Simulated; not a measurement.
## Reading a saddle point

A first-order saddle point of CH6Cl2Si, closed shell, PBE0-D4/def2-TZVP, with one imaginary mode of 1484i cm⁻¹:

| atom | x (Å) | y (Å) | z (Å) |
| --- | --- | --- | --- |
| Si1 | -0.5842 | 0.5906 | -0.4100 |
| C2 | 0.9688 | -0.6085 | 0.3641 |
| Cl3 | -1.6554 | -0.1900 | -1.9943 |
| Cl4 | -1.2165 | 2.1630 | 0.7707 |
| H5 | 0.4515 | 1.3124 | -1.1886 |
| H6 | -0.3991 | -0.6379 | 0.6058 |
| H7 | -1.4794 | -0.3892 | 0.5661 |
| H8 | 0.9457 | -1.4442 | 1.0777 |
| H9 | 1.5916 | 0.1809 | 0.7859 |
| H10 | 1.3769 | -0.9769 | -0.5775 |

Basis: def2-TZVPP and def2-QZVPP; cores frozen in the correlated methods. Extrapolation: Hartree–Fock as exp(−7.88 √X), correlation as X^−2.97.

(1) Which contacts change along the imaginary mode, and what lies on either side? (A judgement: the text doesn't fix the answer.)

(2) Which side is lower, and how far does the saddle lie above each? (To be estimated.)

T1 diagnostic: at most 0.010. The start structure is not quite a true minimum (one mode of 63i cm⁻¹).

Answers

(1) The calculation gives: The step is CH₄Cl₂Si ([CH3][SiH]([Cl])[Cl]) + H₂ → SiH₂Cl₂ ([Cl][SiH2][Cl]) + CH₄, with the molecules in contact on both sides. Shortening one way: Si1–H7, C2–H6; lengthening the same way: Si1–C2, H6–H7.
```json
{"pair": "Si1–H7", "one side (Å)": "3.67", "saddle (Å)": "1.65", "other side (Å)": "1.47"}
{"pair": "C2–H6", "one side (Å)": "3.98", "saddle (Å)": "1.39", "other side (Å)": "1.09"}
{"pair": "Si1–C2", "one side (Å)": "1.85", "saddle (Å)": "2.11", "other side (Å)": "3.99"}
{"pair": "H6–H7", "one side (Å)": "0.75", "saddle (Å)": "1.11", "other side (Å)": "2.87"}
```

(2) The calculation gives: The side with Si1–H7, C2–H6 short is lower by 0.124 eV; the saddle lies 3.236 eV above it and 3.112 eV above the other (CCSD(T) at an estimated basis limit (MP2 extrapolated from triple and quadruple zeta, plus CCSD(T) − MP2 in triple zeta); electronic energies).

Labels in which every atom is bracketed show which atoms are joined, not bond orders.

For scale, one of the runs: CCSD(T)/def2-TZVPP, 241 basis functions, launched by `dft run in.yaml --threads 4 --pin off --events-out ev --progress --plain --max-ram 9574MiB`. Hardware: 4 CPU threads of an AMD EPYC 9R45, shared host. Wall time 26 s; peak host memory 4.3 GiB.
